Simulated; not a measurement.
A structure relaxed at PBE-D4/def2-SVP, charge 0, singlet:

```csv
atom,x (Å),y (Å),z (Å)
Ga1,0.349,0.197,0.357
C2,-1.539,0.328,0.903
H3,-1.943,-0.688,1.091
H4,-2.146,0.786,0.096
H5,-1.640,0.929,1.826
C6,1.171,-0.541,-1.274
H7,0.965,0.136,-2.129
H8,0.738,-1.532,-1.519
H9,2.266,-0.635,-1.153
Cl10,1.778,1.021,1.804
```

Task: Give its formula, name or SMILES.

Result: GaMe2Cl (C₂H₆ClGa).

Task: Summarise the bond lengths by kind (pairs closer than 1.2 times the sum of covalent radii, bridged metal pairs left out).

Result: 2 × C–Ga 1.97 Å; 1 × Cl–Ga 2.19 Å; 6 × C–H 1.11 Å.

The PBE-D4/def2-SVP relaxation behind this (10 atoms in its input) took 12 s of wall time on 4 threads of Arm Neoverse V2. The host was shared, and the program was a development build.
